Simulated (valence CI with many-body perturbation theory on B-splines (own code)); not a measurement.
Ds⁶⁹⁺ in brief

Method: relativistic CI+MBPT: five valence electrons over a frozen Dirac-Fock core [Kr], radial functions for each j: 7 s, 7 p, 8 d, 6 f, 4 g, 1 h, with the one-electron correlation potential Σ1 (screened to all orders), the two-electron term Σ2, the three-electron term Σ3, Breit, model QED; selected single and double excitations, second order for the rest, scaled by the run's own slope (own B-spline code, finite nucleus).

No measured spectrum was set against this ion. As an estimate, large intervals hold to a few tenths of a per cent, small ones and those within an open d or f shell to about a per cent. The list stops below the first excitations out of the core. Only levels of the ground parity were solved; by the run's estimate the other parity begins above the list, which can be wrong where configurations are misplaced.

Levels are named by their leading jj configuration (3d3/2^4 stands for four electrons in 3d with j = 3/2), which in mixed levels can hold well under half, so a name can repeat and another be missing.

Rates and lifetimes use the calculated energies. Strong lines usually hold to 10 to 20 %, long lifetimes can be off by a factor of two.

Task: What is the ground level?

Result: (4d3/2^4 4d5/2) J=5/2, composition 29 % 4d⁵ ²D + 21 % 4d⁵ ⁴P + 21 % 4d⁵ ²F, g = 1.212.

Task: How well does LS coupling describe the low levels?

Result: Among the lowest 10 levels the leading LS term, summed over configurations, holds 40 % on average. For single configurations the figures are 40 % in LS and 99 % in jj coupling. Terms mix most in the J = 5/2 level at 1080600 cm⁻¹, where the leading one holds 28 %.

Task: What is the ionisation energy?

Result: 5058.3 eV; NIST lists 5060 ± 50 eV (theoretical).

Cost: the calculation behind this took 63 s on one thread of Arm Neoverse V2. The host was shared, so the time is rough.
